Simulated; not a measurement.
All-electron atom: Dy in [Xe] 4f10 6s2. Method: Dirac Kohn-Sham, BLYP, spin-unpolarised, spherical densities, point nucleus; open shells fill j = l - 1/2 first; computed with a radial shooting solver on a logarithmic mesh with Libxc functionals.

Normalised radial functions P(r) = r R(r) (large component), r in bohr:

```
   r/bohr * 5p1/2, o 5p3/2, + 4f5/2 (the largest magnitude, 1.07, reaches the edge; | marks zero, & curves that meet)
 0.002251                             &
 0.003581                             &
 0.005695                             &*
  0.00913                             +&
  0.01452                             + o*
  0.02309                             +  o*
  0.03673                             +    o*
  0.05888                             +   *o
  0.09365                            *o +
   0.1489                     *o      |     +
   0.2369                         o * |             +
   0.3798                             |         o*            +
    0.604                             |  *  o                    +
   0.9606          *  o               |                   +
    1.528       &                     |          +
     2.43                  o *        |    +
    3.895                           o*|+
    6.195                             &
    9.853                             &
```

5p1/2: eigenvalue -28.409 eV, 3 radial nodes at r = 0.0863, 0.257, 0.649 bohr, <r> = 1.48 bohr, 90 % of the charge inside 2.18 bohr. 5p3/2: eigenvalue -23.728 eV, 3 radial nodes at r = 0.0933, 0.272, 0.686 bohr, <r> = 1.59 bohr, 90 % of the charge inside 2.35 bohr. 4f5/2: eigenvalue -3.258 eV, 0 radial nodes, <r> = 0.874 bohr, 90 % of the charge inside 1.53 bohr.

The run behind this took 0.2 s (wall time) on one thread (processor not recorded).
